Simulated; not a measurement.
Species: Cn. Configuration: [Rn] 5f14 6d10 7s2 (a chosen configuration; the ground configuration is not known).

All-electron calculation, Dirac Kohn-Sham, PBEsol, spin-unpolarised, spherical densities, finite nucleus; Fermi nuclear charge, rms radius 6.07 fm (estimated from 0.836 A^(1/3) + 0.57 fm). Program: a radial shooting solver on a logarithmic mesh with Libxc functionals.

Energy parts (hartree):
total: -47345.3038
kinetic: 67548.0635
electron-nucleus: -131106.2890
Hartree: 16905.4022
exchange-correlation: -692.4805

Orbitals (lengths in bohr, moments of r in powers of bohr; r(90%) holds 90 % of the orbital's charge):
orbital,occ.,eigenvalue (hartree),<r^4>,<1/r>,<r>,r(90%),small-component weight
1s1/2,2,-7029.284,6.260e-08,185.8,0.009829,0.0188,2.06e-01
2s1/2,2,-1427.756,7.498e-06,49.79,0.04029,0.0652,5.08e-02
2p1/2,2,-1392.580,3.888e-06,50.56,0.03122,0.0549,5.15e-02
2p3/2,4,-994.4081,0.00001173,28.75,0.04461,0.0728,3.88e-02
3s1/2,2,-382.1371,0.0002706,17.43,0.1068,0.159,1.78e-02
3p1/2,2,-364.5207,0.0002173,17.52,0.09864,0.151,1.80e-02
3p3/2,4,-268.3189,0.0004810,11.71,0.1225,0.184,1.42e-02
3d3/2,4,-240.2549,0.0002892,11.62,0.1044,0.163,1.41e-02
3d5/2,6,-223.8064,0.0003534,10.75,0.1109,0.171,1.33e-02
4s1/2,2,-108.8319,0.005088,7.408,0.2293,0.329,6.95e-03
4p1/2,2,-100.1388,0.004883,7.347,0.2246,0.327,6.89e-03
4p3/2,4,-72.75323,0.009664,5.374,0.2682,0.387,5.43e-03
4d3/2,4,-59.12057,0.009150,5.207,0.2595,0.383,5.20e-03
4d5/2,6,-54.69566,0.01078,4.899,0.2711,0.399,4.90e-03
4f5/2,6,-36.79914,0.008823,4.686,0.2504,0.381,4.55e-03
4f7/2,8,-35.49813,0.009519,4.571,0.2558,0.388,4.43e-03
5s1/2,2,-28.02077,0.07386,3.421,0.4538,0.639,2.63e-03
5p1/2,2,-24.12249,0.08043,3.323,0.4609,0.654,2.53e-03
5p3/2,4,-16.28298,0.1584,2.557,0.5467,0.774,1.94e-03
5d3/2,4,-10.57955,0.2103,2.354,0.5783,0.833,1.69e-03
5d5/2,6,-9.47003,0.2503,2.226,0.6041,0.870,1.58e-03
6s1/2,2,-4.94366,1.307,1.514,0.9307,1.31,7.77e-04
6p1/2,2,-3.54311,1.755,1.402,0.9937,1.41,6.82e-04
5f5/2,6,-2.75884,0.5548,1.851,0.7032,1.06,1.14e-03
5f7/2,8,-2.52661,0.6146,1.802,0.7203,1.09,1.09e-03
6p3/2,4,-1.92990,4.266,1.068,1.232,1.76,4.50e-04
6d3/2,4,-0.37474,18.83,0.7853,1.665,2.53,2.46e-04
7s1/2,2,-0.34439,75.07,0.5237,2.456,3.62,1.06e-04
6d5/2,6,-0.25772,29.30,0.7159,1.825,2.81,2.06e-04

The highest occupied level is 6d5/2 at -7.013 eV. Summed over all electrons, <r^2> = 78.45 bohr^2, which gives a Langevin (diamagnetic) susceptibility term of -62.1 x 10^-6 cm^3/mol.

Run on one thread of a shared host, so times are rough (Intel(R) Xeon(R) Platinum 8375C CPU @ 2.90GHz): 0.21 s of CPU time, 0.21 s wall, 15 iterations on 2440 mesh points.
